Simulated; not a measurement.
Species: Cn. Configuration: [Rn] 5f14 6d10 7s2 (a chosen configuration; the ground configuration is not known).

All-electron calculation, scalar-relativistic Kohn-Sham, PBE, spin-polarised, spherical densities, finite nucleus; Fermi nuclear charge, rms radius 6.07 fm (estimated from 0.836 A^(1/3) + 0.57 fm). Program: a radial shooting solver on a logarithmic mesh with Libxc functionals.

Energy parts (eV):
part                       energy
total                 -1276460.92
kinetic                1689040.38
electron-nucleus      -3401902.01
Hartree                 454977.75
exchange-correlation    -18577.04

Orbitals (lengths in bohr, moments of r in powers of bohr):
orbital  occ.  eigenvalue (eV)   <1/r>      <r^4>       <r>
1s          2        -192146.8   187.1  6.223e-08  0.009809
2s          2        -39109.15   44.17  7.572e-06   0.04119
2p          6        -29387.67   31.38  9.213e-06   0.04156
3s          2        -10474.38   15.73  0.0002699    0.1076
3p          6        -7880.917   12.28  0.0004015    0.1173
3d         10        -6304.534   11.04  0.0003246    0.1083
4s          2        -2984.879   6.875   0.005038    0.2295
4p          6        -2145.792   5.581   0.008207    0.2577
4d         10        -1546.063   4.990   0.009999    0.2662
4f         14        -989.2375   4.629   0.009096    0.2527
5s          2        -768.8432   3.255    0.07297    0.4531
5p          6        -489.9152   2.658     0.1338    0.5246
5d         10        -271.8617   2.269     0.2302    0.5921
6s          2        -135.6070   1.477      1.286    0.9272
5f         14         -72.5490   1.829     0.5743    0.7094
6p          6         -61.1405   1.129      3.393     1.166
7s          2          -9.2657  0.5183      76.35     2.460
6d         10          -8.0898  0.7445      24.38     1.752

The highest occupied level is 6d at -8.090 eV. The electron density at the nucleus is 4.054e+07 e/bohr^3 (large components only).

Timing: the run behind this needed 5.8 s of wall time on one thread (processor not recorded).
